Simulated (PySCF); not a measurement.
Isomers of C7H8O2. Computed with TDDFT PBE0/def2-SVPD, vertical, gas phase, core orbitals frozen in the response in PySCF 2.14.0, density-fitted response routines. Geometries: GFN2-xTB; one conformer of each isolated species. Triplets are in the Tamm–Dancoff approximation.

**Question.** Rank by computed LUMO energy, lowest first.
A. `C#CC(=O)OC1CCC1`
B. `C(C=O)#C[C@H]1C[C@H]1OC`
C. `OCc1ccc(O)cc1`
D. `C=CC(=C)/C=C/C(=O)O`
E. `C#C/C=C/CCOC=O`

**Answer.** D (-2.02 eV), B (-1.79 eV), A (-1.36 eV), E (-0.95 eV), C (-0.24 eV).

| SMILES | LUMO (eV) | T1 (eV) | gap (eV) | first f ≥ 0.01 (nm) | S1 (eV) | S1 mainly |
| --- | --- | --- | --- | --- | --- | --- |
| C=CC(=C)/C=C/C(=O)O | -2.02 | 2.72 | 4.98 | 279 | 4.44 | H→L (84%) |
| CO[C@@H]1C[C@@H]1C#CC=O | -1.79 | 3.22 | 5.66 | 253 | 3.82 | H-1→L (98%) |
| C#CC(=O)OC1CCC1 | -1.36 | 4.50 | 6.95 | 202 | 4.95 | H→L (97%) |
| C#C/C=C/CCOC=O | -0.95 | 3.41 | 6.11 | 222 | 5.43 | H-1→L (97%) |
| OCc1ccc(O)cc1 | -0.24 | 4.00 | 6.13 | 244 | 5.07 | H→L (84%) |

H and L stand for HOMO and LUMO.

- `C=CC(=C)/C=C/C(=O)O`: Löwdin shares by element: HOMO carbon 68% or more (atoms not listed hold the other 32%); LUMO carbon 64% or more (atoms not listed hold the other 36%).
- `CO[C@@H]1C[C@@H]1C#CC=O`: Löwdin shares by element: HOMO carbon 43% or more, oxygen 22% or more (atoms not listed hold the other 36%); LUMO carbon 59% or more, oxygen 26% or more.
- `C#CC(=O)OC1CCC1`: Löwdin shares by element: HOMO oxygen 50%, carbon 40% or more; LUMO carbon 63% or more, oxygen 20% or more (atoms not listed hold the other 16%).
- `C#C/C=C/CCOC=O`: Löwdin shares by element: HOMO carbon 85% or more; LUMO carbon 79% or more (atoms not listed hold the other 21%).
- `OCc1ccc(O)cc1`: Löwdin shares by element: HOMO carbon 45% or more, oxygen 17% or more (atoms not listed hold the other 37%); LUMO carbon 72% or more (atoms not listed hold the other 28%).

Cost: 5 timed runs behind this (TDDFT PBE0/def2-SVPD; inputs of 17 atoms) took 46 s to 2.6 min of wall time each (median 59 s), on one thread of Arm Neoverse V1 or Intel Xeon at 2.5 GHz (where recorded). Some hosts were shared with other jobs, which can slow a run.
